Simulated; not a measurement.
All-electron atom: Rb4+ in [Ar] 3d10 4s2 4p3.

All-electron calculation, scalar-relativistic Kohn-Sham, r2SCAN, spin-unpolarised, spherical densities, finite nucleus; meta-GGA in the generalised Kohn-Sham scheme; Fermi nuclear charge, rms radius 4.2036 fm. Program: a radial shooting solver on a logarithmic mesh with Libxc functionals.

Energy parts (Ry):
total: -5954.04484
kinetic: 6098.43422
electron-nucleus: -14223.81847
Hartree: 2370.27310
exchange-correlation: -198.93369

Orbitals (lengths in bohr, moments of r in powers of bohr; r(90%) holds 90 % of the orbital's charge):
\begin{tabular}{lrrr}
orbital & occ. & eigenvalue (Ry) & r(90%) \\ \hline
1s & 2 & -1111.671 & 0.0721 \\
2s & 2 & -152.6409 & 0.275 \\
2p & 6 & -135.5982 & 0.253 \\
3s & 2 & -26.26984 & 0.755 \\
3p & 6 & -20.73574 & 0.786 \\
3d & 10 & -11.61677 & 0.848 \\
4s & 2 & -5.84011 & 1.98 \\
4p & 3 & -4.47437 & 2.22 \\
4d & 0 & -2.50560 & 2.92 \\
5s & 0 & -2.03177 & 4.36 \\
\end{tabular}

The highest occupied level is 4p at -60.877 eV. The electron density at the nucleus is 5.577e+04 e/bohr^3 (large components only). The density falls to 0.001 e/bohr^3 at r = 3.02 bohr. Summed over all electrons, <r^2> = 18.07 bohr^2, which gives a Langevin (diamagnetic) susceptibility term of -14.3 x 10^-6 cm^3/mol.

The calculation behind this took 0.1 s (wall time) on one thread (processor not recorded).
